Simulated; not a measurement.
Values are calculated unless marked as measured or tabulated.
Q: The mean radii <r> (bohr) of the occupied orbitals of an atom or ion are listed with their occupations. Code: a radial shooting solver on a logarithmic mesh with Libxc functionals. Model: non-relativistic Kohn-Sham, PBE, spin-polarised, spherical densities, point nucleus.

orbital  occ.      <r>
1s up       1  0.01801
1s down     1  0.01801
2s up       1  0.07568
2s down     1  0.07568
2p up       3  0.06389
2p down     3  0.06389
3s up       1   0.1899
3s down     1   0.1899
3p up       3   0.1806
3p down     3   0.1806
3d up       5   0.1572
3d down     5   0.1572
4s up       1   0.4131
4s down     1   0.4131
4p up       3   0.4149
4p down     3   0.4149
4d up       5   0.4171
4d down     5   0.4171
4f up       7   0.4203
4f down     7   0.4203
5s up       1   0.9024
5s down     1   0.9022
5p up       3   0.9609
5p down     3   0.9600
5d up       5    1.158
5d down     5    1.150
6s up       1    2.267
6s down     1    2.254
6p up       3    2.667

Name the element and its charge. Open shells, if any, are filled with parallel spins first.

A: Z = 84, polonium, charge +1: Po+ in [Hg] 6p3. The 1s radius gives Z: for a bare nucleus <r> = 1.5/Z, 0.01786 bohr for Z = 84, and screening makes it slightly larger (0.01801 here). The occupations add up to 83, and the charge is Z minus that.

Timing: the run behind this took 0.64 s (wall time) on one thread (processor not recorded).
